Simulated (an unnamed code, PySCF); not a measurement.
Energy difference R1 + R2 → P1, each structure at its B3LYP-D3(BJ)/def2-TZVP stationary point, reached from a drawn start (curvature not checked).
R1: SiCl4 (SMILES Cl[Si](Cl)(Cl)Cl), charge 0, multiplicity 1.
P1, Cl4H3NSi (SMILES Cl[Si](Cl)(Cl)Cl.N) (charge 0, multiplicity 1, Z-matrix in Å and degrees):
```
Si
Cl 1 2.0332
Cl 1 2.0332 2 111.61
Cl 1 2.0333 2 111.62 3 125.69
Cl 1 2.0450 2 107.22 3 -117.15
N 1 3.3478 2 72.78 5 -180.00
H 6 1.0136 1 111.41 2 -60.21
H 6 1.0137 7 107.55 3 92.24
H 6 1.0137 7 107.54 8 115.57
```
R2, NH3 (SMILES N) (charge 0, multiplicity 1):
```xyz
4

N      0.0000     0.0000     0.2791
H      0.0000     0.9428    -0.0931
H      0.8165    -0.4714    -0.0931
H     -0.8165    -0.4714    -0.0931
```

P less R. No zero-point or thermal terms. One arrangement of each flexible species, with no search for the lowest. No counterpoise correction.

Correlated levels freeze the cores.

The values were computed with the unnamed code; PySCF for the D3/D4 terms. Each number belongs to the level named beside it.

```csv
level,reaction energy (kJ/mol)
HF/aug-cc-pV(Q+d)Z,4.9
revPBE-D4/def2-TZVPPD,-11.4
r2SCAN/def2-TZVPPD,-7.6
B97M-V/def2-TZVPPD,-10.7
PBE0-D4/def2-TZVPPD,-11.1
BHLYP-D3(BJ)/def2-TZVPPD,-11.4
BHLYP-D4/def2-TZVPPD,-12.5
CAM-B3LYP-D4/def2-TZVPPD,…
MP2/aug-cc-pV(D+d)Z,…
```

Q: Complete the blanks.

A: 
- CAM-B3LYP-D4/def2-TZVPPD, reaction energy (kJ/mol): -11.2
- MP2/aug-cc-pV(D+d)Z, reaction energy (kJ/mol): -15.9
